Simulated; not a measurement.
C₁₂H₈BrI (relaxed from a model of dibenziodolium bromide, whose bonding it doesn't keep). The state is a triplet with charge 0. Geometry PBE-D4/def2-SVP, that of the neutral singlet; atoms count from 1.

```tsv
atom	x (Å)	y (Å)	z (Å)
Br1	-1.121	1.445	2.270
C2	2.483	2.286	-1.194
C3	1.203	2.282	-1.770
C4	0.235	1.381	-1.307
C5	0.518	0.473	-0.265
C6	1.816	0.490	0.291
C7	2.794	1.389	-0.162
I8	2.328	-0.864	1.844
C9	-1.354	-0.188	1.318
C10	-2.336	-1.089	1.756
C11	-2.522	-2.295	1.065
C12	-1.735	-2.592	-0.058
C13	-0.755	-1.685	-0.482
C14	-0.538	-0.471	0.202
H15	3.252	2.990	-1.550
H16	0.957	2.984	-2.581
H17	-0.775	1.377	-1.745
H18	3.799	1.382	0.286
H19	-2.951	-0.841	2.633
H20	-3.294	-3.002	1.407
H21	-1.880	-3.537	-0.603
H22	-0.124	-1.914	-1.354
```

In the def2 sets I takes a core potential; there is no spin–orbit coupling. At PBE0-D4/def2-SVP a singlet of charge 0 lies 4.15 eV below the triplet at the same geometry.

(1) Estimate the Mulliken populations from the PBE0/def2-SVP orbitals of the program.

(2) Where does the spin sit?

(3) And the Mayer bond orders between heavy atoms (over 0.3)?

## Answers

(1) 
```csv
atom,charge (e),spin (α − β)
Br1,-0.02,0.00
C2,-0.01,-0.07
C3,0.01,0.19
C4,0.02,-0.07
C5,-0.05,0.12
C6,-0.18,0.45
C7,0.02,0.10
I8,0.10,1.24
C9,-0.04,0.01
C10,0.00,0.00
C11,-0.01,0.01
C12,-0.02,0.00
C13,0.01,0.01
C14,-0.07,0.00
H15,0.03,0.01
H16,0.04,-0.01
H17,0.02,0.01
H18,0.02,0.02
H19,0.03,0.00
H20,0.04,0.00
H21,0.03,0.00
H22,0.03,0.00
```
Mulliken values depend strongly on the basis.

(2) Summed by element: Br 0.00, C 0.72, I 1.24, H 0.04, of 2 unpaired in all. Largest on single atoms: I8 1.24, C6 0.45, C3 0.19.

(3) Br1–C9 1.04 (1.90 Å); C2–C3 1.34 (1.40 Å); C2–C7 1.44 (1.40 Å); C3–C4 1.34 (1.40 Å); C4–C5 1.45 (1.41 Å); C5–C6 1.34 (1.41 Å); C5–C14 0.99 (1.49 Å); C6–C7 1.31 (1.40 Å); C6–I8 0.59 (2.12 Å); C9–C10 1.40 (1.40 Å); C9–C14 1.42 (1.41 Å); C10–C11 1.40 (1.40 Å); C11–C12 1.38 (1.40 Å); C12–C13 1.39 (1.40 Å); C13–C14 1.41 (1.41 Å).
